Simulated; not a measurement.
`[CH3][In]([OH])[OH]` + `[NH2][In]([OH])[SH]` → `C[O][In]([NH2])[SH]` + `[OH][InH][OH]`  (substitution at a C–In bond)

Isolated molecules relaxed with PBE0-D4/def2-TZVP; ΔE leaves out vibrations. CBS: MP2 limit from def2 TZ/QZ plus the TZ coupled-cluster correction, frozen cores. Functionals use def2-TZVPP. HSE06 is defined as in plane-wave codes. def2 core potentials past Kr. For In outer-core shells are correlated without core-valence functions, which leaves a few kJ/mol of doubt a bond. Each species was taken in one conformer, which may not be the lowest.

`[CH3][In]([OH])[OH]`:

```xyz
9

C     0.976    0.441    1.254
In   -0.376   -0.160   -0.274
O    -2.212   -0.834    0.044
O    -0.112   -0.176   -2.249
H     1.927   -0.076    1.131
H     1.146    1.516    1.187
H     0.551    0.201    2.228
H    -2.649   -1.046   -0.785
H     0.749    0.132   -2.537
```

`[NH2][In]([OH])[SH]`:

Cartesian coordinates in Å:
```
N 1.298 -0.697 -0.852
In -0.186 0.040 0.288
O -0.465 -0.888 2.016
S -1.453 2.000 -0.173
H 1.210 -0.562 -1.849
H 1.529 -1.664 -0.671
H -1.113 -0.458 2.578
H -0.822 2.229 -1.338
```

`C[O][In]([NH2])[SH]`:

```xyz
11

C    -1.333    1.223    0.888
O    -0.182    1.162    0.093
In    0.628   -0.564   -0.453
N     2.171   -0.431   -1.730
S    -0.437   -2.553    0.291
H    -1.585    2.275    1.061
H    -1.198    0.754    1.874
H    -2.207    0.753    0.413
H     2.681    0.441   -1.690
H     2.829   -1.198   -1.722
H    -1.365   -1.862    0.975
```

`[OH][InH][OH]`:

Z-matrix (Å, degrees):
```
In
O 1 1.973
O 1 1.985 2 106.6
H 1 1.692 2 125.3 3 -180.0
H 2 0.961 1 111.0 3 0.1
H 3 0.959 1 114.5 2 -179.9
```

```
              species  HSE06 energy (Eh)
`[CH3][In]([OH])[OH]`         -381.59540
`[NH2][In]([OH])[SH]`         -720.54506
`C[O][In]([NH2])[SH]`         -759.79884
      `[OH][InH][OH]`         -342.30839
```

Problem. Work out ΔE.

Solution. ΔE = (-759.79884) + (-342.30839) − (-381.59540) − (-720.54506) = 0.03323 Eh = +20.9 kcal/mol. CCSD(T)/CBS gives +22.5 kcal/mol.

Largest T1 diagnostic among the species: 0.017.

At CCSD(T), def2-SVP lies −6.0 kcal/mol from the extrapolated value and def2-TZVPP −0.9 kcal/mol. Leaving LDA and LC-ωPBE aside and taking each functional with its dispersion term where it has one, the values, not all of them listed here, spread over 3.8 kcal/mol, from B97M-V to PBE-QIDH. LDA lies −1.9 kcal/mol from PBE without D4.

Wall-clock times of runs on species here (6 to 11 atoms): LC-wPBE/def2-TZVPP single point (4 runs), 2 to 6.5 s each; PBE0-D4/def2-TZVPP single point (4 runs), 2 to 8.5 s each; CCSD(T)/def2-SVP single point (4 runs), 3.9 to 19 s each; PBE0-D4/def2-TZVP relaxation (4 runs), 25 s to 4 min each; CCSD(T)/def2-TZVPP single point (4 runs), 52 s to 6.9 min each; PBE0-D4/def2-TZVP vibrational analysis (4 runs), 84 s to 6.7 min each. They ran on 2 to 4 threads of AMD EPYC 7B13 (where recorded). Some hosts were shared, so the times are rough. The program was a development build.
